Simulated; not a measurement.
Harmonic frequencies (cm⁻¹) at PBE0-D4/def2-TZVP from the program: 82, 136, 215, 248, 281, 299, 415, 580, 703, 737, 848, 866, 900, 927, 952, 995, 1038, 1133, 1238, 1271, 1373, 1402, 1478, 1495, 1652, 2208, 2217, 3032, 3037, 3105, 3123, 3507, 3594.

Each molecule was computed in one conformer, which needn't be the lowest.

(1) Which molecule is it?
A. `CC[SiH](N)F`
B. `CC(N)[SiH2]F`
C. `C[Si](C)(N)F`
D. `NCC[SiH2]F`

## Answers

(1) B.

Wall times of runs on species here: PBE0-D4/def2-TZVP vibrational analysis (4 runs), 2.2 to 3.1 min each. They ran on 4 threads of various Arm Neoverse and Intel Xeon processors. Shared hosts; development build.
